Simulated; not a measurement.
The numbers below are computed, except where a source is named.
The plutonium ion Pu61+, 33 electrons, occupied as [Ar] 3d10 4s2 4p3. Code: a radial shooting solver on a logarithmic mesh with Libxc functionals. Model: scalar-relativistic Kohn-Sham, r2SCAN, spin-polarised, spherical densities, finite nucleus; open shells are filled with parallel spins first (spin-orbit coupling, left out, can overturn this in heavy ions); meta-GGA in the generalised Kohn-Sham scheme; Fermi nuclear charge, rms radius 5.8948 fm.

Unscreened Slater integrals over Kohn-Sham orbitals (hartree). They are taken over the spin-up orbitals. Empty in this configuration: 4d.

integral,value
"F0(4p,4p)",3.0694
"F2(4p,4p)",1.5869
"F0(4p,4s)",3.1327
"G1(4p,4s)",2.0912
"F0(4p,3d)",3.8723
"F2(4p,3d)",1.1498
"G1(4p,3d)",0.37076
"G3(4p,3d)",0.37892
"F0(4p,3p)",3.8085
"F2(4p,3p)",1.2232
"G0(4p,3p)",0.33702
"G2(4p,3p)",0.40289
"F0(4p,4d)",3.0865
"F2(4p,4d)",1.5685
"G1(4p,4d)",1.9297
"G3(4p,4d)",1.2445
"F0(4s,4s)",3.2039
"F0(4s,3d)",3.9905
"G2(4s,3d)",0.39852
"F0(4s,3p)",3.9224
"G1(4s,3p)",0.41114
"F0(4s,4d)",3.1537
"G2(4s,4d)",1.5633
"F0(3d,3d)",6.9044
"F2(3d,3d)",3.5457
"F4(3d,3d)",2.2881
"F0(3d,3p)",6.4687
"F2(3d,3p)",3.1101
"G1(3d,3p)",3.3788
"G3(3d,3p)",2.2435
"F0(3d,4d)",3.9605
"F2(3d,4d)",1.2291
"F4(3d,4d)",0.62876
"G0(3d,4d)",0.38560
"G2(3d,4d)",0.50302
"G4(3d,4d)",0.40001
"F0(3p,3p)",6.2225
"F2(3p,3p)",3.0984
"F0(3p,4d)",3.8590
"F2(3p,4d)",1.2262
"G1(3p,4d)",0.30090
"G3(3p,4d)",0.31964
"F0(4d,4d)",3.1156
"F2(4d,4d)",1.5795
"F4(4d,4d)",1.0797

Derived for the open shells (J is the average intra-shell exchange parameter used in DFT+U). 4p: J = F2/5 = 0.3174 hartree.

Time and hardware: the run behind this took 0.17 s of wall time on one thread (processor not recorded).
